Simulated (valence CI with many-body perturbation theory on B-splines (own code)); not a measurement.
# Ts⁷⁸⁺ in brief

Method: relativistic CI+MBPT: three valence electrons over a frozen Dirac-Fock core [Kr], radial functions for each j: 7 s, 7 p, 8 d, 6 f, 4 g, 1 h, with the one-electron correlation potential Σ1 (screened to all orders), the two-electron term Σ2, the three-electron term Σ3, Breit, model QED; selected single and double excitations, second order for the rest, scaled by the run's own slope (own B-spline code, finite nucleus).

The last digits are not significant, and no measured levels were compared; by estimate large intervals hold to a few tenths of a per cent, small ones and those within an open d or f shell to about a per cent. Excitations out of the core, of the other parity, are not computed and may begin above about 269 eV (a cautious bound); beyond it only levels of the ground parity were kept, without lifetimes. The start configuration was taken from a lighter ion of the sequence.

Levels are named by their leading jj configuration (3d3/2^4 stands for four electrons in 3d with j = 3/2), which in mixed levels can hold well under half, so a name can repeat and another be missing.

Rates and lifetimes use the calculated energies. Strong lines usually hold to 10 to 20 %, long lifetimes can be off by a factor of two.

Task: What is the ground level?

Result: (4d3/2^3) J=3/2, composition 44 % 4d³ ²D + 36 % 4d³ ⁴F + 13 % 4d³ ²P, g = 0.766.

Task: How well does LS coupling describe the low levels?

Result: Among the lowest 16 levels the leading LS term, summed over configurations, holds 59 % on average. For single configurations the figures are 59 % in LS and 100 % in jj coupling. Terms mix most in the J = 3/2 level at 196.36 eV, where the leading one holds 38 %.

Task: What is the ionisation energy?

Result: 6446.1 eV.

Run time: the calculation behind this needed 26 s (wall time) on one thread of Intel Xeon at 2.3 GHz. The host was shared with other jobs.
